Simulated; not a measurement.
Total energies of InCl2(CN) (InCNCl2) from the program at PBE0-D4/def2-TZVPD, gas phase (1 Eh = 27.2114 eV = 2625.5 kJ/mol). The reference geometry is relaxed at PBE0-D4/def2-SVP.

```tsv
state	geometry	energy (Eh)
charge 0 singlet	reference	-1203.13382
charge -1 doublet	reference	-1203.17720
free In atom (doublet)	–	-190.11403
free Cl atom (doublet)	–	-459.99797
free C atom (triplet)	–	-37.80543
free N atom (quartet)	–	-54.54388
```

In the def2 sets In takes a core potential; there is no spin–orbit coupling.

Question: Work out the vertical electron affinity, to the doublet.

Answer: E(charge 0 singlet) − E(charge -1 doublet) = -1203.13382 − (-1203.17720) = 0.04338 Eh = 1.18 eV.

Question: What is the binding energy per atom against free atoms?

Answer: Atoms: 1 × (-190.11403) + 2 × (-459.99797) + 1 × (-37.80543) + 1 × (-54.54388) = -1202.45928 Eh. Binding: -1202.45928 − (-1203.13382) = 0.67454 Eh = 18.36 eV, or 3.67 eV for each of 5 atoms (no zero-point energy, no counterpoise term).

At PBE0-D4/def2-TZVPD the highest occupied level of the charge -1 doublet lies above zero (up to 0.46 eV). By energy differences its removal costs 1.18 eV (vertical, to the charge 0 singlet, at PBE0-D4/def2-TZVPD); a positive level beside a positive removal energy at the same level points to self-interaction error.

Time and hardware: of two timed runs behind this (PBE0-D4/def2-TZVPD single point; inputs of 5 atoms), the shorter needed 3.8 s of wall time and the longer 19 s, on 4 threads of Arm Neoverse V2. Launch command: `dft run in.yaml --threads 4 --pin off --events-out ev --progress --plain --max-ram 3916MiB`. The hosts were shared with other jobs. The program was a development build.
